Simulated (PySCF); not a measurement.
The numbers below are computed, except where a source is named.
## CH8FGeO2Si2

The system: CH8FGeO2Si2, a small molecule (built as: Si site whose three back bonds go to OSiH3, OGeH3, F; end group CH2); neutral, doublet. The structure, one conformer, was relaxed in the gas phase by PBE0-D3(BJ)/def2-SVP. No frequency run checks that it is a minimum.

SMILES: [CH2][Si](F)(O[SiH3])[O][GeH3]

```
atom   x (Å)   y (Å)   z (Å)
 Si1  -0.141  -0.675  -0.710
  O2  -1.335  -0.468   0.396
 Si3  -2.013   0.625   1.448
  O4   1.343  -0.366  -0.094
 Ge5   2.298   1.143   0.021
  F6  -0.388   0.453  -1.859
  C7  -0.232  -2.361  -1.402
  H8  -1.316   0.556   2.766
  H9  -3.450   0.276   1.628
 H10  -1.897   2.011   0.905
 H11   2.862   1.465  -1.371
 H12   3.411   0.838   1.031
 H13   1.372   2.265   0.523
 H14  -1.156  -2.947  -1.390
 H15   0.631  -2.842  -1.873
```

EPR values by unrestricted B3LYP, IGLO-III on C F O Si, def2-TZVP-core on Ge, pcH-1 on H (-core: s and p functions uncontracted, three tight s functions added).

Problem. Predict g and the largest hyperfine couplings. Where does the spin sit?

Solution. g = 2.0022, 2.0023, 2.0030. The spin sits on C7 (105 %, bonded to 1 Si + 2 H) by Mulliken populations.
| atom | isotope | isotropic (MHz) | dipolar, principal values (MHz) |
| --- | --- | --- | --- |
| C7 | 13C | 72.6 | -75.4, -75.2, 150.7 |
| F6 | 19F | 52.9 | -33.6, -32.5, 66.1 |
| H14 | 1H | -58.9 | -36.5, -1.2, 37.7 |
| H15 | 1H | -58.8 | -36.5, -1.3, 37.8 |
| Si1 | 29Si | 56.5 | -6.3, 2.2, 4.1 |
| O4 | 17O | -6.3 | -2.6, 1.2, 1.4 |

Problem. How do the isotropic couplings move with BHandHLYP?

Solution. C7 72.6 to 93.1 MHz, F6 52.9 to 58.8 MHz, H14 -58.9 to -67.7 MHz, H15 -58.8 to -67.6 MHz.

Hyperfine couplings lack scalar relativity, which matters from Cu on.

Timing: of two timed runs behind this (inputs of 15 atoms), the shorter took 5 min of wall time and the longer 5.4 min, on one thread of Arm Neoverse V1. The hosts were shared, so the times are rough.
